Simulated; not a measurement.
Series: H-ended zinc-blende III-V and SiC nanodots of 14 atoms. Isolated molecules, 0 K electronic values unless said otherwise. Each species was relaxed from one start; no search for lower structures was made at this level. In the def2 sets, heavy atoms carry core potentials.

The numbers are results of PBE-D3(BJ)/def2-SVP, not measurements. All candidates: neutral, multiplicity 1.

The LUMO is -2.43 eV. The HOMO–LUMO gap is 3.22 eV and the HOMO is -5.64 eV.

Question: Which member has these values?
A) Ga7N7H20 nanodot
B) Ga7P7H20 nanodot
C) C7Si7H20 nanodot
D) As7In7H20 nanodot

Answer: D, As7In7H20 nanodot. The others give C7Si7H20 nanodot: -0.66 eV, 5.72 eV, -6.37 eV; Ga7N7H20 nanodot: -1.32 eV, 4.17 eV, -5.49 eV; Ga7P7H20 nanodot: -1.99 eV, 3.78 eV, -5.77 eV
